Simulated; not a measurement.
`[CH3][Al]([CH3])[CH2]F` at its PBE0-D4/def2-TZVP geometry, where that method's forces vanish. The species carries charge 0 and has multiplicity 1.

```csv
atom,x (Å),y (Å),z (Å)
C1,0.2571,1.0123,-1.6662
Al2,0.0135,-0.0236,-0.0329
C3,0.5422,-1.9013,0.1084
C4,-0.7919,0.8320,1.5709
F5,-1.1105,2.1792,1.3435
H6,-0.2913,0.5661,-2.5029
H7,-0.0835,2.0438,-1.5523
H8,1.3100,1.0352,-1.9675
H9,0.2524,-2.3645,1.0551
H10,0.1079,-2.4974,-0.7013
H11,1.6291,-2.0043,0.0129
H12,-0.1215,0.7958,2.4409
H13,-1.7135,0.3266,1.8914
```

**Question.** For each bond, give half the difference of the two atoms' forces along it (eV/Å; positive pushes the atoms apart) under PBE-D4, r2SCAN-D4, B3LYP-D4, ωB97M-V in def2-TZVPP. (An estimate is asked.)

**Answer.** Computed: 
```csv
bond,length (Å),PBE-D4,r2SCAN-D4,B3LYP-D4,ωB97M-V
C1–Al2,1.949,-0.02,-0.03,0.04,0.01
C1–H6,1.095,0.12,0.01,-0.03,-0.04
C1–H7,1.092,0.11,-0.01,-0.05,-0.05
C1–H8,1.095,0.12,0.01,-0.03,-0.04
Al2–C3,1.956,-0.05,-0.03,0.04,0.02
Al2–C4,1.988,-0.11,-0.10,-0.05,-0.06
C3–H9,1.093,0.11,-0.01,-0.04,-0.04
C3–H10,1.095,0.12,0.00,-0.04,-0.04
C3–H11,1.096,0.12,0.00,-0.03,-0.04
C4–F5,1.403,0.48,0.38,0.43,0.31
C4–H12,1.099,0.11,-0.03,-0.11,-0.11
C4–H13,1.099,0.11,-0.03,-0.11,-0.11
```

B3LYP here is the variant with VWN-RPA as its local correlation; programs differ in this.

Wall times of runs on this molecule (13 atoms): PBE-D4/def2-TZVPP single point, 2.2 s; PBE0-D4/def2-TZVPP single point, 2.6 s; B3LYP-D4/def2-TZVPP single point, 4.2 s; B97M-V/def2-TZVPP single point, 8.5 s; PBE0-D4/def2-TZVP relaxation, 21 s; PBE0-D4/def2-TZVP vibrational analysis, 2.6 min. They ran on 4 threads of Arm Neoverse V2. The hosts were shared, and the program was a development build.
